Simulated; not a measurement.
Input (RPA@PBE/cc-pV(Q+d)Z):
A basis named .json is the Basis Set Exchange file of that set.

Input:
```yaml
crystal:
  periodic: [false, false, false]
  atoms:
    - {symbol: C, position_ang: [-2.41258030, -0.01888964, -0.05731211]}
    - {symbol: C, position_ang: [-0.93801091, 0.30083308, -0.04676144]}
    - {symbol: C, position_ang: [-0.05226916, -0.70089223, 0.05439762]}
    - {symbol: Cl, position_ang: [1.73554293, 0.08710432, 0.03538939]}
    - {symbol: H, position_ang: [-2.90761299, 0.31745366, -0.98009618]}
    - {symbol: H, position_ang: [-2.95041684, 0.45692304, 0.77578377]}
    - {symbol: H, position_ang: [-2.55399749, -1.09976569, 0.02509439]}
    - {symbol: H, position_ang: [-0.67504020, 1.35830825, -0.12434605]}
basis:
  gaussian:
    orbitals: cc-pV_Q+d_Z.json
hamiltonian:
  xc: pbe
total_charge: -1
magnetization: {spin_polarized: false}
correlation: {method: rpa, electrons: outside_noble_gas}
```

End of the output:

```
integrals: 1.54 GiB planned
2049 factors; integrals over basis functions are off by at most 1.0e-3 eV
mean field: 2.92 GiB planned
mean field evaluation 1: about -15681.9569 eV, gradient 5.7e1 eV
mean field evaluation 2: about -15681.9547 eV, gradient 5.8e1 eV
mean field evaluation 4: about -15690.0378 eV, gradient 1.0e1 eV
mean field evaluation 8: about -15690.2988 eV, gradient 1.5e-1 eV
mean field evaluation 16: about -15690.2990 eV, gradient 8.3e-5 eV
mean field -15690.29900510 eV, -576.6078531706 hartree, gradient 3.7e-6 eV, S^2 0.000000; 0 other end points of the search recorded, 0 dependent functions left out
8 core orbitals not correlated
reference -15657.14231491 eV, -575.3893672808 hartree; 12, 12 occupied and 329, 329 virtual orbitals, 2049 factors
Total energy: -15691.08902867 eV, -576.6368860015 hartree
```

It need not be the lowest isomer of its formula. Whether it binds its extra electron was not tested at this geometry.
